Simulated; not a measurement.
Coulomb parameter of the 4d shell of the palladium ion Pd2+ in the model configuration [Kr] 4d6.5 5s1.5, as a second difference U = [E(n + 0.5) + E(n - 0.5) - 2 E(n)] / (0.5)^2 with all orbitals relaxed. "Bare": the charge of the atom changes with n. "Screened": the 5s shell takes up the change at fixed total charge, which measures U(4d,4d) + U(5s,5s) - 2 U(4d,5s). Calculated with a radial shooting solver on a logarithmic mesh with Libxc functionals: Dirac Kohn-Sham, PBE, spin-unpolarised, spherical densities, point nucleus; open shells are shared between the two j in proportion to 2j + 1. Estimate both.

Answer. U(bare) = 14.195 eV, U(screened by 5s) = 2.328 eV.

Run times: 5 timed runs behind this took 0.1 to 0.12 s of wall time each (median 0.1 s), on one thread (processor not recorded).
